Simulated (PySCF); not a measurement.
## Correlation energy of Po⁺ (polonium, charge +1)

[Xe] 4f14 5d10 6s2 6p3, high-spin 4S determinant. Calculation: PySCF 2.14, in aug-cc-pVDZ-PP with ECP60MDF; scalar relativity through the core potential. Frozen: 5s2 5p6 5d10; 5 electrons correlated.

MP2 pair energies summed by pair of shells (mhartree):

```json
{"pair": "6s-6p", "energy": "-24.68", "share (%)": "65.1"}
{"pair": "6p-6p", "energy": "-8.99", "share (%)": "23.7"}
{"pair": "6s-6s", "energy": "-4.25", "share (%)": "11.2"}
```

Total MP2 correlation energy: -37.92 mhartree.

Same-spin part -10.94 and opposite-spin part -26.99 mhartree; SCS-MP2 scales them by 1/3 and 6/5 to -36.03 mhartree.

Spin-orbit coupling is strong in this species, so the high-spin LS determinant is a model state.
